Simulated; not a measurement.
Values are calculated unless marked as measured or tabulated.
All-electron atom: Am4+ in [Rn] 5f4.5 7p0.5 (fractional occupations, a model configuration).

Code: a radial shooting solver on a logarithmic mesh with Libxc functionals. Model: scalar-relativistic Kohn-Sham, PW91, spin-unpolarised, spherical densities, finite nucleus; Fermi nuclear charge, rms radius 5.9048 fm.

Energy parts (eV):
total: -826278.90
kinetic: 983859.79
electron-nucleus: -2098273.88
Hartree: 301759.74
exchange-correlation: -13624.55

Orbitals (lengths in bohr, moments of r in powers of bohr; <r^-3> diverges for s and p1/2):
| orbital | occ. | eigenvalue (eV) | <r^-3> |
|---|---|---|---|
| 1s | 2 | -125457.9 | - |
| 2s | 2 | -23792.20 | - |
| 2p | 6 | -19561.81 | 54510 |
| 3s | 2 | -6106.922 | - |
| 3p | 6 | -4941.057 | 13390 |
| 3d | 10 | -3975.406 | 1444 |
| 4s | 2 | -1621.644 | - |
| 4p | 6 | -1241.044 | 3582 |
| 4d | 10 | -874.0796 | 354.5 |
| 4f | 14 | -491.5408 | 80.37 |
| 5s | 2 | -402.7197 | - |
| 5p | 6 | -282.7560 | 884.3 |
| 5d | 10 | -160.4663 | 72.90 |
| 6s | 2 | -95.7424 | - |
| 6p | 6 | -65.1079 | 161.5 |
| 5f | 4.5 | -48.6217 | 8.842 |
| 6d | 0 | -36.0550 | 9.265 |
| 7s | 0 | -33.4089 | - |
| 7p | 0.5 | -25.4767 | 35.59 |
| 6f | 0 | -16.9681 | 0.7461 |

The highest occupied level is 7p at -25.477 eV. The configuration is held as typed, so some empty levels lie below it. The electron density at the nucleus is 8.753e+06 e/bohr^3 (large components only).

The calculation behind this took 0.23 s of wall time on one thread (processor not recorded).
